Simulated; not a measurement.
Reaction (ligand exchange at the Si–N bond): `N[SiH2]CS` + `SS` → `SC[SiH2]SS` + NH₃

Program: an electronic-structure code. Geometries: PBE0-D4/def2-TZVP. ΔE: electronic, gas phase. CCSD(T)/CBS is the MP2 limit (def2-TZVPP, def2-QZVPP) plus CCSD(T) − MP2 in def2-TZVPP, frozen cores. This one scheme is used for every species. DFT in def2-TZVPP. B3LYP here is the variant with VWN-RPA as its local correlation; programs differ in this. Each species was taken in one conformer, which may not be the lowest.

`N[SiH2]CS`:

Z-matrix (Å, degrees):
```
Si
C 1 1.875
N 1 1.722 2 110.3
H 1 1.494 2 107.4 3 123.3
H 1 1.484 2 109.8 3 -117.2
S 2 1.810 1 111.3 3 52.6
H 2 1.094 1 108.6 3 169.9
H 2 1.093 1 111.9 3 -71.9
H 3 1.006 1 119.5 2 -135.0
H 3 1.007 1 121.3 2 79.1
H 6 1.346 2 96.2 1 -37.7
```

`SS`:

Z-matrix (Å, degrees):
```
S
S 1 2.046
H 1 1.347 2 98.6
H 2 1.347 1 98.6 3 -90.5
```

`SC[SiH2]SS`:

Z-matrix (Å, degrees):
```
C
Si 1 1.881
S 1 1.810 2 108.8
H 1 1.092 2 108.0 3 -119.7
H 1 1.092 2 110.1 3 121.5
S 2 2.148 1 106.4 3 -170.8
H 2 1.482 1 110.8 3 70.1
H 2 1.485 1 110.7 3 -52.0
H 3 1.343 1 97.8 2 -168.5
S 6 2.064 2 96.4 1 -176.9
H 10 1.346 6 98.0 2 -89.1
```

NH₃:

Cartesian coordinates in Å:
```
N -0.262 -0.104 0.012
H 0.304 -0.413 0.794
H 0.218 -0.391 -0.832
H -0.260 0.908 0.026
```

```tsv
level	ΔE (kJ/mol)
PBE0-D4	-9.7
B3LYP-D4	-4.4
```

What does CCSD(T)/CBS give? (Estimate.)

Computed: -8.1 kJ/mol. The listed levels differ from it by -1.6, 3.7 kJ/mol.

Largest T1 diagnostic among the species: 0.011.

In def2-TZVPP, CCSD(T) changes the Hartree–Fock value by −11.3 kJ/mol (the triples alone add −3.1 kJ/mol) and MP2 changes it by −15.1 kJ/mol. The D4 term adds −5.5 kJ/mol with B3LYP and −3.2 kJ/mol with PBE0; it sums over pairs of atoms, weighted by their polarisabilities, and B3LYP, whose exchange is more repulsive, gets the larger term.

CCSD(T)/CBS has its own doubt, a few kJ/mol and more with outer-core shells, so smaller differences from it don't rank the levels.

Wall-clock times of runs on species here (4 to 11 atoms): PBE0-D4/def2-TZVPP single point (4 runs), 0.46 to 4.6 s each on 2 to 4 threads; B3LYP-D4/def2-TZVPP single point (4 runs), 0.83 to 7 s each on 2 to 4 threads; PBE0-D4/def2-TZVP relaxation (4 runs), 2.4 to 75 s each on 2 to 4 threads; CCSD(T)/def2-TZVPP single point (4 runs), 1.6 s to 3.2 min each on 2 to 4 threads; CCSD(T)/def2-QZVPP single point (2 runs), 10 to 21 s each on 2 threads; MP2/def2-QZVPP single point (2 runs), 6.5 to 28 s each on 4 threads. They ran on various AMD EPYC and Arm Neoverse processors. The hosts were shared with other jobs. The program was a development build.
